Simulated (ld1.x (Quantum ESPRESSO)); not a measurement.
Mo (Z = 42) ultrasoft: all-electron and pseudo phase curves

ld1.x (Quantum ESPRESSO) 7.5 input, shortened:

```
&input
   title='Mo', zed=42., rel=1, dft='PZ', iswitch=3,
   config='[Kr] 4d5 5s1 5p0'
 /
 &inputp
   pseudotype=3, tm=.true., lloc=-1, rcloc=2.10,
   nlcc=.false.
 /
6
4S  1  0   2.00   0.00  1.45  1.50  0.0
5S  2  0   1.00   0.00  1.45  1.50  0.0
4P  2  1   6.00   0.00  1.65  1.95  0.0
5P  3  1   0.00   0.00  1.65  1.95  0.0
4D  3  2   5.00   0.00  1.80  2.40  0.0
4D  3  2   0.00   0.05  1.80  2.40  0.0
 &test
   configts(1)='4s2 4p6 4d5 5s1 5p0'
 /
```

The phase is arctan(r·u′/u) with u = r·R(r), unwrapped; energies in Ry, scanned from -7 to 5 Ry. A pole is an energy at which the radial function vanishes at the test radius. The pseudo phase is shifted by a multiple of π to meet the all-electron one at the reference energy, and phase errors are pseudo minus all-electron; the curves can meet again beyond the range given. Levels narrower than the energy grid can be missing from the lists of poles.

Task: For each channel, where are the poles, and over which energies does the pseudopotential scatter like the atom?

Result:

```json
{"channel": "s", "radius (bohr)": "2.60", "reference energy (Ry)": "-0.32", "poles, all-electron": "-4.70, 2.80", "poles, pseudo": "-4.75, -4.20, 4.38", "unbroken range about the reference energy with phases within 0.05 rad": "not even at the reference energy", "phase error 1 Ry above the reference energy (rad)": "+0.773"}
{"channel": "p", "radius (bohr)": "2.60", "reference energy (Ry)": "-0.09", "poles, all-electron": "-2.73, 4.05", "poles, pseudo": "-2.78, -0.61", "unbroken range about the reference energy with phases within 0.05 rad": "not even at the reference energy", "phase error 1 Ry above the reference energy (rad)": "+1.037"}
{"channel": "d", "radius (bohr)": "2.60", "reference energy (Ry)": "-0.29", "poles, all-electron": "0.26", "poles, pseudo": "0.21", "unbroken range about the reference energy with phases within 0.05 rad": "not even at the reference energy", "phase error 1 Ry above the reference energy (rad)": "-0.012"}
```

A Bessel basis up to 400 Ry misses an occupied level by 1.20 Ry, so cutoffs and ghosts were not judged. The potential misses its own reference levels by up to 0.9 eV.

Phases in the p channel:

```json
{"E (Ry)": "-7.00", "all-electron": "1.416", "pseudo": "4.558"}
{"E (Ry)": "-6.74", "all-electron": "1.412", "pseudo": "4.554"}
{"E (Ry)": "-6.48", "all-electron": "1.408", "pseudo": "4.550"}
{"E (Ry)": "-6.22", "all-electron": "1.404", "pseudo": "4.546"}
{"E (Ry)": "-5.96", "all-electron": "1.400", "pseudo": "4.542"}
{"E (Ry)": "-5.70", "all-electron": "1.395", "pseudo": "4.537"}
{"E (Ry)": "-5.44", "all-electron": "1.389", "pseudo": "4.532"}
{"E (Ry)": "-5.18", "all-electron": "1.383", "pseudo": "4.526"}
{"E (Ry)": "-4.92", "all-electron": "1.376", "pseudo": "4.519"}
{"E (Ry)": "-4.66", "all-electron": "1.368", "pseudo": "4.511"}
{"E (Ry)": "-4.40", "all-electron": "1.358", "pseudo": "4.501"}
{"E (Ry)": "-4.14", "all-electron": "1.345", "pseudo": "4.489"}
{"E (Ry)": "-3.88", "all-electron": "1.329", "pseudo": "4.472"}
{"E (Ry)": "-3.62", "all-electron": "1.304", "pseudo": "4.446"}
{"E (Ry)": "-3.36", "all-electron": "1.258", "pseudo": "4.393"}
{"E (Ry)": "-3.10", "all-electron": "1.098", "pseudo": "4.150"}
{"E (Ry)": "-2.84", "all-electron": "-1.303", "pseudo": "1.658"}
{"E (Ry)": "-2.58", "all-electron": "-1.676", "pseudo": "1.451"}
{"E (Ry)": "-2.32", "all-electron": "-1.745", "pseudo": "1.397"}
{"E (Ry)": "-2.06", "all-electron": "-1.782", "pseudo": "1.366"}
{"E (Ry)": "-1.80", "all-electron": "-1.811", "pseudo": "1.341"}
{"E (Ry)": "-1.54", "all-electron": "-1.839", "pseudo": "1.317"}
{"E (Ry)": "-1.28", "all-electron": "-1.868", "pseudo": "1.290"}
{"E (Ry)": "-1.02", "all-electron": "-1.903", "pseudo": "1.255"}
{"E (Ry)": "-0.76", "all-electron": "-1.945", "pseudo": "1.159"}
{"E (Ry)": "-0.50", "all-electron": "-1.999", "pseudo": "-1.829"}
{"E (Ry)": "-0.24", "all-electron": "-2.074", "pseudo": "-1.917"}
{"E (Ry)": "0.02", "all-electron": "-2.181", "pseudo": "-1.972"}
{"E (Ry)": "0.28", "all-electron": "-2.350", "pseudo": "-2.033"}
{"E (Ry)": "0.54", "all-electron": "-2.630", "pseudo": "-2.110"}
{"E (Ry)": "0.80", "all-electron": "-3.075", "pseudo": "-2.213"}
{"E (Ry)": "1.06", "all-electron": "-3.593", "pseudo": "-2.359"}
{"E (Ry)": "1.32", "all-electron": "-3.979", "pseudo": "-2.573"}
{"E (Ry)": "1.58", "all-electron": "-4.213", "pseudo": "-2.879"}
{"E (Ry)": "1.84", "all-electron": "-4.356", "pseudo": "-3.262"}
{"E (Ry)": "2.10", "all-electron": "-4.450", "pseudo": "-3.632"}
{"E (Ry)": "2.36", "all-electron": "-4.516", "pseudo": "-3.914"}
{"E (Ry)": "2.62", "all-electron": "-4.565", "pseudo": "-4.107"}
{"E (Ry)": "2.88", "all-electron": "-4.603", "pseudo": "-4.239"}
{"E (Ry)": "3.14", "all-electron": "-4.634", "pseudo": "-4.333"}
{"E (Ry)": "3.40", "all-electron": "-4.660", "pseudo": "-4.401"}
{"E (Ry)": "3.66", "all-electron": "-4.683", "pseudo": "-4.453"}
{"E (Ry)": "3.92", "all-electron": "-4.703", "pseudo": "-4.494"}
{"E (Ry)": "4.18", "all-electron": "-4.721", "pseudo": "-4.527"}
{"E (Ry)": "4.44", "all-electron": "-4.738", "pseudo": "-4.554"}
{"E (Ry)": "4.70", "all-electron": "-4.755", "pseudo": "-4.577"}
{"E (Ry)": "4.96", "all-electron": "-4.771", "pseudo": "-4.596"}
```

Run time: the run behind this took 0.93 s on one thread (processor not recorded).
